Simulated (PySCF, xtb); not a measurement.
Al(Cl)3(HOMe) (CH₄AlCl₃O), SMILES CO.[Cl][Al]([Cl])[Cl] (of its parts, which are bonded in the computed structure), neutral, multiplicity 1.

Harmonic wavenumbers (cm⁻¹) from GFN2-xTB (xtb) at its own minimum, in rising order: 25, 72, 80, 99, 107, 154, 162, 207, 281, 369, 377, 550, 560, 1018, 1040, 1128, 1251, 1401, 1455, 1458, 2996, 2998, 3048, 3492.

What does PBE-D3(BJ)/def2-SVP (PySCF) give at its own minimum? (Estimate from the structure and the level; the computed values follow.)

28, 102, 123, 127, 136, 179, 197, 260, 365, 440, 512, 570, 604, 1003, 1058, 1133, 1282, 1409, 1415, 1426, 2992, 3103, 3122, 3628. Paired by order, the mean absolute difference is 44 cm⁻¹ and the zero-point energies are 34.8 and 36.0 kcal/mol.
